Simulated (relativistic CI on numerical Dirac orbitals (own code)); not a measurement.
Np³⁺: what numerical and physical settings do to a radial Dirac CI calculation

Reference input:

```
atom Np  Z=93  charge=3  electrons=90
nucleus A=237  rms_radius_fm=5.7436
hamiltonian dirac-coulomb  breit=on  qed=on  c_scale=1
orbitals kli  potential=per-configuration
slater_scale 1
correlation none
mixing on
grid step=0.0125 r_max=64.9
scf mixing=0.4 start=green max_iterations=150 tolerance=2e-08 node_fill=0.05
configurations
  [Rn] 5f4
end
```

Computed lowest total energy -28779.02556 Ha, first excitation 3329.1 cm⁻¹, 15 SCF steps. Runs with settings changed; * marks those that are bad on purpose (the QED terms keep the true α when c is scaled):

| Changed | Outcome | Lowest level | ΔE (Ha) | First excitation (cm⁻¹) | SCF steps | Message |
| --- | --- | --- | --- | --- | --- | --- |
| node fill of the KLI weights 0.01 | converged | 5f4 5I_4 | 0.0145 | 3258.2 | 12 |  |
| grid step 0.03, start potential previous, Slater scale 0.5 | converged | 5f4 5I_4 | 0.0616 | 4032.6 | 12 |  |
| speed of light × 0.8 | converged | 5f4 5I_4 | -2290 | 4293.9 | 13 |  |
| node fill of the KLI weights 5 * | converged | 5f4 5I_4 | 1.1 | 5487.3 | 13 |  |
| SCF mixing 2.5 * | converged | 5f4 5I_4 | -1.3e-09 | 3329.1 | 29 |  |

With so few configurations and no correlation, terms lie too far apart (by 10 to 50 % near neutrality), their order can be wrong, and levels of other configurations are missing.
